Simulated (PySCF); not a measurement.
CH3S (SMILES C[S]), doublet, at a GFN2-xTB geometry.

Input for PySCF:
```python
from pyscf import gto, scf, dft

mol = gto.M(
    atom='''
C    -1.104298   -0.033029   -0.002672
S     0.687163    0.020553    0.001663
H    -1.436201   -0.647450   -0.835764
H    -1.446032   -0.462069    0.935869
H    -1.486597    0.978850   -0.110675
''',
    basis='pc-1',
    charge=0,
    spin=1,
    verbose=4,
)

mf = dft.UKS(mol)
mf.xc = 'r2scan'
mf = mf.density_fit(auxbasis='def2-universal-jkfit')
mf.kernel()
mf.analyze()
```

Problem. What is the computed total energy (DF-R2SCAN/pc-1 in PySCF)?

Solution. -437.9880 Eh

Problem. What is the computed number of basis functions (DF-R2SCAN/pc-1)?

Solution. 47

Problem. What is the computed dipole moment (DF-R2SCAN/pc-1)?

Solution. 1.83 D

Problem. Estimate the <S^2> that DF-R2SCAN/pc-1 returns for this input.

Solution. 0.754

Problem. Estimate the HOMO energy that DF-R2SCAN/pc-1 returns for this input.

Solution. -5.53 eV

These values belong to the state on which the SCF converged, which isn't shown to be the lowest.
